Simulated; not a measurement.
Pu73+, configuration [Ar] 3d3. All-electron calculation, Dirac Kohn-Sham, PBE, spin-unpolarised, spherical densities, finite nucleus; open shells fill j = l - 1/2 first; Fermi nuclear charge, rms radius 5.8948 fm. Program: a radial shooting solver on a logarithmic mesh with Libxc functionals.

Unscreened Slater integrals over Kohn-Sham orbitals (cm^-1). Large and small components are both included. Empty in this configuration: 3d5/2.

| integral | value |
|---|---|
| F0(3d3/2,3d3/2) | 1626100 |
| F2(3d3/2,3d3/2) | 831970 |
| F0(3d3/2,3p3/2) | 1469000 |
| F2(3d3/2,3p3/2) | 682440 |
| G1(3d3/2,3p3/2) | 680650 |
| G3(3d3/2,3p3/2) | 461950 |
| F0(3d3/2,3p1/2) | 1573700 |
| G1(3d3/2,3p1/2) | 855870 |
| F0(3d3/2,3s1/2) | 1512200 |
| G2(3d3/2,3s1/2) | 596590 |
| F0(3d3/2,3d5/2) | 1594300 |
| F2(3d3/2,3d5/2) | 820780 |
| G2(3d3/2,3d5/2) | 792900 |
| G4(3d3/2,3d5/2) | 513390 |
| F0(3p3/2,3p3/2) | 1379400 |
| F2(3p3/2,3p3/2) | 680370 |
| F0(3p3/2,3p1/2) | 1458400 |
| G2(3p3/2,3p1/2) | 667780 |
| F0(3p3/2,3s1/2) | 1410900 |
| G1(3p3/2,3s1/2) | 903330 |
| F0(3p3/2,3d5/2) | 1446000 |
| F2(3p3/2,3d5/2) | 686990 |
| G1(3p3/2,3d5/2) | 704310 |
| G3(3p3/2,3d5/2) | 478460 |
| F0(3p1/2,3p1/2) | 1560600 |
| F0(3p1/2,3s1/2) | 1497900 |
| G1(3p1/2,3s1/2) | 908850 |
| F0(3p1/2,3d5/2) | 1544800 |
| G3(3p1/2,3d5/2) | 552820 |
| F0(3s1/2,3s1/2) | 1449000 |
| F0(3s1/2,3d5/2) | 1487500 |
| G2(3s1/2,3d5/2) | 609370 |
| F0(3d5/2,3d5/2) | 1565000 |
| F2(3d5/2,3d5/2) | 812610 |
| F4(3d5/2,3d5/2) | 526590 |

Timing: the calculation behind this took 0.07 s of wall time on one thread (processor not recorded).
